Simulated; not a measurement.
Reactions of BrH4NSi2, SMILES `Br[SiH]1N[SiH2]1`.

Computed with an electronic-structure code on PBE0-D4/def2-TZVP structures; ΔE is electronic, products minus reactants. CCSD(T)/CBS adds triple-zeta CCSD(T) − MP2 to the extrapolated MP2 energy (def2 sets, frozen cores). This one scheme is used for every species, atoms too. For atomizations the MP2-based limit and the directly extrapolated one differ by several kJ/mol either way, and by 10 to 25 for some Ge, Se and Sn compounds, so smaller differences from it don't rank the levels. Functionals use def2-TZVPP. No spin–orbit coupling; open shells (•) take unrestricted orbitals. Spin–orbit coupling would lower the free atoms: a little for Si; clearly for Br. For Br outer-core shells are correlated without core-valence functions, so the limit isn't a true one: a few kJ/mol of doubt a bond, and 10 to 20 or more in all where bonds break to atoms. Scalar relativity is left out up to krypton. One conformer a species, not always the lowest. Close contacts that the SMILES don't draw, and that count in the energies: H···Si 1.63 Å in `[SiH3][SiH]1N[SiH2]1`.

```tsv
reaction	ωB97X-V (kJ/mol)	B2PLYP (kJ/mol)
`Br[SiH]1N[SiH2]1` + `[ZnH2]` → `[ZnH][SiH]1N[SiH2]1` + HBr	81	79
`Br[SiH]1N[SiH2]1` → Br• + 4 H• + N• + 2 Si•	2495	2427
`Br[SiH]1N[SiH2]1` + `Cl[Si]Br` → `Cl[SiH]1N[SiH2]1` + `Br[Si]Br`	0	-1
`Br[SiH]1N[SiH2]1` + `C=O` → `O=C[SiH]1N[SiH2]1` + HBr	113	113
`Br[SiH]1N[SiH2]1` + HCl → `Cl[SiH]1N[SiH2]1` + HBr	-3	-3
`Br[SiH]1N[SiH2]1` + SiH₄ → `[SiH3][SiH]1N[SiH2]1` + HBr	178	175
```

**Question.** Give the CCSD(T)/CBS values in the same order. (Best estimate.)

**Answer.** The program gave: 77, 2478, 0, 116, 0, 170 kJ/mol.

Largest T1 diagnostic: 0.017, for `[SiH3][SiH]1N[SiH2]1`.

Wall times of runs on species here (2 to 11 atoms): PBE0-D4/def2-TZVPP single point (12 runs), 0.2 to 3.7 s each; wB97X-V/def2-TZVPP single point (12 runs), 0.6 to 10 s each; CCSD(T)/def2-TZVPP single point (10 runs), 0.25 s to 2.1 min each; PBE0-D4/def2-TZVP vibrational analysis (11 runs), 1.5 s to 2.2 min each; PBE0-D4/def2-TZVP relaxation (12 runs), 0.65 to 48 s each. They ran on 2 to 4 threads of various AMD EPYC, Arm Neoverse and Intel Xeon processors (where recorded). Some hosts were shared with other jobs. The program was a development build.
